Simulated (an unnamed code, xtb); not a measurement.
**Isomers of C2H10InN in order of energy**

4 gas-phase structures of C2H10InN, from a drawn sample of its isomers (lower ones may exist). Each was relaxed with GFN2-xTB; where two conformers were screened, the lower at r2SCAN-D4/def2-SVP is listed:

A. `CC[NH2+][InH3-]`, a singlet
B. `C[NH+](C)[InH3-]`, a singlet
C. `C[NH2+][InH2-][CH3]`, a singlet
D. a singlet given by its coordinates

D (Å):

```yaml
atoms:
  - { symbol: C, position_ang: [0.5935, 1.4083, 1.0554] }
  - { symbol: C, position_ang: [-0.9057, -1.4266, -1.1174] }
  - { symbol: In, position_ang: [0.7101, 0.0246, -0.6729] }
  - { symbol: N, position_ang: [0.1554, 1.6770, -2.3955] }
  - { symbol: H, position_ang: [0.8421, 0.8998, 1.9863] }
  - { symbol: H, position_ang: [-0.4276, 1.7819, 1.1412] }
  - { symbol: H, position_ang: [1.2672, 2.2575, 0.9452] }
  - { symbol: H, position_ang: [2.2551, -0.2109, -1.4297] }
  - { symbol: H, position_ang: [-1.7469, -1.2463, -0.4478] }
  - { symbol: H, position_ang: [-1.2554, -1.3229, -2.1447] }
  - { symbol: H, position_ang: [-0.5763, -2.4552, -0.9772] }
  - { symbol: H, position_ang: [0.3079, 1.2374, -3.2976] }
  - { symbol: H, position_ang: [0.8073, 2.4504, -2.3104] }
  - { symbol: H, position_ang: [-0.7888, 2.0488, -2.3739] }
```

Close contacts (Å): C1–In3 2.22, C2–In3 2.22, In3–N4 2.45, C1–H5 1.09, C1–H6 1.09, C1–H7 1.09, C2–H9 1.09, C2–H10 1.09, C2–H11 1.09, In3–H8 1.74, N4–H12 1.02, N4–H13 1.02, N4–H14 1.01.

Make a reasoned guess at their ranking by r2SCAN-D4/def2-SVP single-point energy.

Calculated order at r2SCAN-D4/def2-SVP: D (0.000), C (0.388), A (0.389), B (0.684) eV. Less than 1 kcal/mol parts C and A, so the order within that pair means little.

Energies above the lowest of each column, in eV; the last columns are at PBE0-D4/def2-SVP geometries:

```tsv
structure	GFN2-xTB	HF/STO-3G	r2SCAN-D4/def2-SVP	PBE0-D4/def2-SVP	CCSD(T)/def2-SVP + ΔMP2/def2-TZVPP
D	0.919	0.000	0.000	0.000	0.000
C	0.537	0.298	0.388	0.353	0.549
A	0.037	0.305	0.389	0.319	0.686
B	0.000	0.532	0.684	0.617	0.961
```

CCSD(T)/def2-SVP + ΔMP2/def2-TZVPP puts D lowest; GFN2-xTB picks B. Flexible structures stand in one conformer each, not always the lowest. The ΔMP2 step shifts differences by up to 0.341 eV, which makes them less sure. Atoms past krypton carry core potentials in the def2 sets, without spin–orbit terms. ΔMP2 is the change of the MP2 energy from the smaller to the larger basis.

Over these structures GFN2-xTB departs from r2SCAN-D4/def2-SVP by 0.527 eV on average once a common shift is removed. The r2SCAN-D4/def2-SVP energy: about 2 s on a shared host (unnamed code).

Hardware for the timed runs behind this: 2 threads of Arm Neoverse V2. The machines were shared, and the unnamed code was a development build.
